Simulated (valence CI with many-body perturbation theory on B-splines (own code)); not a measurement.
The numbers below are computed, except where a source is named.
## From CI to CI+MBPT in Mc⁶⁵⁺

Method: configuration interaction combined with many-body perturbation theory (CI+MBPT): four valence electrons over a frozen Dirac-Fock core [Kr] 4d10, a basis of 8 s, 8 p, 9 d, 9 f, 6 g, 3 h, 2 i functions for each j, with the one-electron correlation potential Σ1 (screened to all orders), the two-electron term Σ2, the three-electron term Σ3, Breit, model QED; selected single and double excitations, second order for the rest, scaled by the run's own slope (own B-spline code, finite nucleus).

The last digits are not significant, and no measured levels were compared; by estimate large intervals hold to a few tenths of a per cent, small ones and those within an open d or f shell to about a per cent. Only levels of the ground parity were solved; by the run's estimate the other parity begins above the list, which can be wrong where configurations are misplaced. The start configuration was taken from a lighter ion of the sequence.

Each rung adds one term. CI alone is the Dirac-Coulomb CI over the frozen core; QED comes last and gives the full result, which names the levels. Energies are above (4f5/2^4) J=4 on the same rung, in cm⁻¹.

Levels are named by their leading jj configuration (3d3/2^4 stands for four electrons in 3d with j = 3/2), which in mixed levels can hold well under half, so a name can repeat and another be missing. Letters in brackets count levels of one name in rising energy.

| Level | CI alone |
| --- | --- |
| (4f5/2^4) J=2 | 60219 |
| (4f5/2^4) J=0 | 200028 |
| (4f5/2^3 4f7/2) J=5 [a] | 372317 |
| (4f5/2^3 4f7/2) J=4 [a] | 405021 |
| (4f5/2^3 4f7/2) J=1 [a] | 419148 |
| (4f5/2^3 4f7/2) J=6 [a] | 437289 |
| (4f5/2^3 4f7/2) J=7 | 446477 |
| (4f5/2^3 4f7/2) J=8 | 453509 |
| (4f5/2^3 4f7/2) J=3 [a] | 439202 |
| (4f5/2^3 4f7/2) J=2 [a] | 443353 |
| (4f5/2^3 4f7/2) J=3 [b] | 452070 |
| (4f5/2^3 4f7/2) J=2 [b] | 470870 |
| (4f5/2^3 4f7/2) J=5 [b] | 499432 |
| (4f5/2^3 4f7/2) J=4 [b] | 535441 |
| (4f5/2^3 4f7/2) J=1 [b] | 559759 |
| (4f5/2^3 4f7/2) J=6 [b] | 603772 |

Problem. What do these energies become with core correlation, Breit and QED?

Solution. (4f5/2^4) J=2 61248 (+1029); (4f5/2^4) J=0 201500 (+1472); (4f5/2^3 4f7/2) J=5 [a] 368709 (-3608); (4f5/2^3 4f7/2) J=4 [a] 401901 (-3120); (4f5/2^3 4f7/2) J=1 [a] 419525 (+376); (4f5/2^3 4f7/2) J=6 [a] 426330 (-10959); (4f5/2^3 4f7/2) J=7 431800 (-14678); (4f5/2^3 4f7/2) J=8 435474 (-18035); (4f5/2^3 4f7/2) J=3 [a] 435684 (-3519); (4f5/2^3 4f7/2) J=2 [a] 440478 (-2875); (4f5/2^3 4f7/2) J=3 [b] 449561 (-2509); (4f5/2^3 4f7/2) J=2 [b] 466670 (-4199); (4f5/2^3 4f7/2) J=5 [b] 488964 (-10469); (4f5/2^3 4f7/2) J=4 [b] 526370 (-9071); (4f5/2^3 4f7/2) J=1 [b] 558370 (-1390); (4f5/2^3 4f7/2) J=6 [b] 589198 (-14574).

Problem. How does the ionisation energy move along the ladder, and which term matters most?

Solution. CI alone 4402.8, + Σ1 4406.9, + Σ2 4418.9, + Σ3 4419.0, + Breit 4415.9, + QED 4416.3 eV. The largest step is Σ2, 12.1 eV.

Run time: the calculation behind this took 3.5 min on one thread of Intel Xeon at 2.3 GHz. The host was shared, so the time is rough.
